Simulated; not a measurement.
Redistribution: C2H4ClF + C2HF5 → C2H5F + C2ClF5

Species: C2H4ClF (1-chloro-1-fluoroethane) `CC(F)Cl`, singlet; C2HF5 (pentafluoroethane) `FC(F)C(F)(F)F`, singlet; C2H5F `CCF`, singlet; C2ClF5 `FC(F)(F)C(F)(F)Cl`, singlet. The partners trade Cl for H; both sit on C, so the bond types are kept.

Shapes, held fixed at every level: PBE0-D4/def2-TZVP. Programs: an electronic-structure code. The zero-point and thermal change to 298 K, harmonic and unscaled (PBE0-D4/def2-TZVP), is -2.3 kJ/mol.

```csv
level,kind,ΔH(298 K) (kJ/mol),core time (sum over the molecules)
HF/def2-TZVPP,Hartree–Fock,+29.2,–
PBE-D4/def2-TZVPP,GGA,+16.4,24 s
B3LYP-D4/def2-TZVPP,global hybrid,+19.8,46 s
PBE0-D4/def2-TZVPP,global hybrid,+18.7,32 s
wB97M-V/def2-TZVPP,range-separated hybrid,+17.3,1.7 min
wB97X-V/def2-TZVPP,range-separated hybrid,+18.3,70 s
B2PLYP/def2-TZVPP,double hybrid,+21.6,53 s
MP2/def2-TZVPP,perturbation theory,+20.6,–
```

MP2/def2-TZVPP gives ΔH(298 K) = +20.6 kJ/mol; the levels span +16.4 to +29.2. The median of the levels is +19.3. No measured value is set beside it here. Core time is wall time times threads, on shared x86 and Arm servers, and rough.

Timing: 32 timed runs behind this (inputs of 8 atoms) took 1.6 s to 4.1 min of wall time each (median 6.3 s), on 2 to 4 threads of AMD EPYC 7R13 or Arm Neoverse V1 (where recorded), plus one NVIDIA H100 GPU for one of the runs. Some hosts and some GPUs were shared, so the times are rough. The program was a development build.
